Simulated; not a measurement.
Results of a calculation; reference values are marked as such.
Q: Species: Hs7+. Configuration: [Rn] 5f14 6d1. Code: a radial shooting solver on a logarithmic mesh with Libxc functionals. Model: scalar-relativistic Kohn-Sham, PBE, spin-polarised, spherical densities, finite nucleus; open shells are filled with parallel spins first (spin-orbit coupling, left out, can overturn this in heavy ions); Fermi nuclear charge, rms radius 5.97 fm (estimated from 0.836 A^(1/3) + 0.57 fm). Some entries of the table are withheld. Estimate them.

orbital,occ.,eigenvalue (Ry),<r> (bohr)
1s down,1,-12804.57,0.01051
1s up,1,-12804.57,0.01051
2s up,1,-2565.630,0.04408
2s down,1,-2565.627,0.04408
2p up,3,-1978.455,0.04359
2p down,3,-1978.452,0.04359
3s up,1,-684.9715,0.1147
3s down,1,-684.9704,0.1147
3p up,3,-527.3808,0.1231
3p down,3,-527.3797,0.1231
3d up,5,-424.0072,0.1133
3d down,5,-424.0051,0.1133
4s up,1,-195.8688,0.2449
4s down,1,-195.8662,0.2449
4p up,3,-144.7834,0.2719
4p down,3,-144.7811,0.2719
4d up,5,-105.4009,0.2808
4d down,5,-105.3982,0.2808
4f up,7,-67.71474,0.2679
4f down,7,-67.71218,0.2679
5s up,1,-53.44025,0.4874
5s down,1,-53.43405,0.4874
5p up,3,-36.64468,0.5600
5p down,3,-36.63937,0.5600
5d up,5,-22.58530,0.6363
5d down,5,-22.57989,0.6362
6s up,1,(1),(2)
6s down,1,(3),(4)
6p up,3,-9.77539,1.240
6p down,3,-9.71860,1.238
5f up,7,-9.66889,0.7913
5f down,7,-9.65496,0.7896
6d up,1,-6.16356,1.597
6d down,0,-6.08991,1.596

A: 
(1) 6s up eigenvalue (Ry): -14.15866
(2) 6s up <r> (bohr): 1.014
(3) 6s down eigenvalue (Ry): -14.12742
(4) 6s down <r> (bohr): 1.012

Run time: the calculation behind this needed 0.61 s (wall time) on one thread (processor not recorded).
